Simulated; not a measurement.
Reactions of Ge2H6O, SMILES `[GeH3][O][GeH3]`.

Gas-phase electronic energies from the program, PBE0-D4/def2-TZVP geometries. CBS: MP2 limit from def2 TZ/QZ plus the TZ coupled-cluster correction, frozen cores. This one scheme is used for every species. Functionals use def2-TZVPP. For Ge outer-core shells are correlated without core-valence functions, which leaves a few kJ/mol of doubt a bond. Scalar relativity is left out up to krypton. One conformer a species, not always the lowest.

```
                                                                 reaction  CCSD(T)/CBS(def2) (kJ/mol)
    `[GeH3][O][GeH3]` + `[NH2][GeH3]` → `[GeH3][NH][GeH3]` + `[OH][GeH3]`                           ?
         `[GeH3][O][GeH3]` + `CC(O)=S` → `CC(=S)[O][GeH3]` + `[OH][GeH3]`                          34
  `[GeH3][O][GeH3]` + `N[SiH](O)F` → `O[SiH](F)[NH][GeH3]` + `[OH][GeH3]`                          23
    `[GeH3][O][GeH3]` + `FC#C[SiH3]` → `FC#[C][GeH3]` + `[SiH3][O][GeH3]`                         -50
`[GeH3][O][GeH3]` + `CC([SiH3])=S` → `[SiH3][C](=S)[GeH3]` + `C[O][GeH3]`                           ?
  `[GeH3][O][GeH3]` + `CC#CS[SiH3]` → `CC#C[S][GeH3]` + `[SiH3][O][GeH3]`                           ?
                 `[GeH3][O][GeH3]` + `NCS` → `NC[S][GeH3]` + `[OH][GeH3]`                         -24
        `[GeH3][O][GeH3]` + `FCC1=CC1` → `[F][GeH2][O][GeH3]` + `CC1=CC1`                        -172
   `[GeH3][O][GeH3]` + `O[SiH](F)S` → `O[SiH](F)[S][GeH3]` + `[OH][GeH3]`                         -19
```

(1) Fill in the missing values. (Estimate.)

Largest T1 diagnostic: 0.017, for `CC(O)=S`.

## Answers

(1) The calculation gave: `[GeH3][O][GeH3]` + `[NH2][GeH3]` → `[GeH3][NH][GeH3]` + `[OH][GeH3]`: +23.0 kJ/mol; `[GeH3][O][GeH3]` + `CC([SiH3])=S` → `[SiH3][C](=S)[GeH3]` + `C[O][GeH3]`: +116.6 kJ/mol; `[GeH3][O][GeH3]` + `CC#CS[SiH3]` → `CC#C[S][GeH3]` + `[SiH3][O][GeH3]`: -60.7 kJ/mol.

Wall times of runs on species here (6 to 11 atoms): PBE0-D4/def2-TZVPP single point (23 runs), 0.4 to 17 s each on 2 to 4 threads; PBE0-D4/def2-TZVP vibrational analysis (19 runs), 11 s to 4.2 min each on 2 to 4 threads, plus one NVIDIA H100 GPU for one of the runs. They ran on various AMD EPYC, Arm Neoverse and Intel Xeon processors (where recorded). Some hosts and some GPUs were shared, so the times are rough. The program was a development build.
